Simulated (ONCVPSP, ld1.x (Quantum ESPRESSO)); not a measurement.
**Pseudopotentials across the periodic table**

Generated with ld1.x 7.5 (TM, RRKJ, ultrasoft, PAW), atompaw 4.2 or ONCVPSP 4.0.1. The cutoff is in Ry: for ld1.x and atompaw files where the sum of valence levels is converged to 10 mRy in a Bessel basis, for ONCV files where the hardest occupied wave has 1 mHa per electron of residual kinetic energy. The error is the largest all-electron minus pseudo excitation energy over each file’s own test configurations (ionisations up to +4, promotions, holes and added fractions of an electron), all of which were solved. The labels leave out finer settings (local radius, basis sizes, second energies), which also bear on the numbers. Spin-polarised tests are not counted. The rows are a selection from randomly drawn settings: files with unsolved tests, undetermined cutoffs or missed reference levels are left out.

A true bound ghost makes a file unfit for plane-wave use even where its test errors are small: the radial tests pick states by their node count and pass the ghost by.

```tsv
element	potential	cutoff (Ry)	largest error (meV)	bound ghosts
He	ultrasoft, Wu–Cohen, scalar-relativistic, rc 0.75/0.50 (sp), local smoothed, core correction no, reference 1s2	70	+12	none
C	ONCV, PBE, scalar-relativistic, rc 1.10/1.10/0.85 (spd), local smoothed, core correction no, reference 2s2, qcut 5/8.2/12, projectors 2/1/3	135	+69	d
Sc	ONCV, LDA (Perdew-Zunger), scalar-relativistic, rc 1.90/1.80/2.10 (spd), local smoothed, core correction yes, reference 3s2 3p6 3d1 4s1, qcut 6.1/6.4/6.2, projectors 2/2/3	34	+187	none
Ti	ONCV, PBEsol, scalar-relativistic, rc 1.45/2.10/2.05/2.05 (spdf), local smoothed, core correction yes, reference 3s2 3p6 3d2 4s1 4p1, qcut 9/7.8/7.1/5.2, projectors 2/3/3/2	52	+44	none
Gd	ONCV, PBEsol, scalar-relativistic, rc 2.00/2.45/2.65/0.90 (spdf), local smoothed, core correction yes, reference 4f7 5s2 5p6 5d1.5 6s1.5, qcut 6.1/6/4.1/19.2, projectors 2/1/2/2	327	-79	s, p
Re	ONCV, PBE, scalar-relativistic, rc 1.50/1.95/2.50 (spd), local smoothed, core correction yes, reference 5s2 5p6 5d5 6s1.75 6p0.25, qcut 8.5/8.1/7.5, projectors 2/2/2	53	-243	none
Cf	ONCV, PBEsol, scalar-relativistic, rc 2.25/1.80/2.45/0.95 (spdf), local smoothed, core correction yes, reference 5f10 6s2 6p6 7s2, qcut 6.4/3.8/4.2/12.9, projectors 3/2/2/2	167	+31	s, p, d
```

**Question.** Fill in the row for Mn: RRKJ, PW91, scalar-relativistic, rc 2.20/1.35/1.10 (spd), local s, core correction yes, reference 3p6 3d5.5 4s1.5 4p0.

**Answer.** cutoff 140 Ry, largest error -1437 meV, bound ghosts: none.

**Question.** Fill in the row for U: ONCV, LDA (Perdew-Wang 92), scalar-relativistic, rc 2.65/2.60/2.60/1.45 (spdf), local smoothed, core correction yes, reference 5f3 6s2 6p6 6d1 7s1.5, qcut 3.9/6.2/3.5/12.6, projectors 2/2/1/2.

**Answer.** cutoff 106 Ry, largest error -11 meV, bound ghosts: none.

**Question.** Fill in the row for Os: ONCV, PBE, scalar-relativistic, rc 1.55/1.95/2.60/0.95 (spdf), local smoothed, core correction no, reference 4f14 5s2 5p6 5d6 6s2, qcut 9.7/7.9/4.8/18.2, projectors 3/2/2/2.

**Answer.** cutoff 286 Ry, largest error +55 meV, bound ghosts: none.

Run times: 10 timed runs behind this took 1.8 to 9.7 s of wall time each (median 6.4 s), on one thread (processor not recorded).
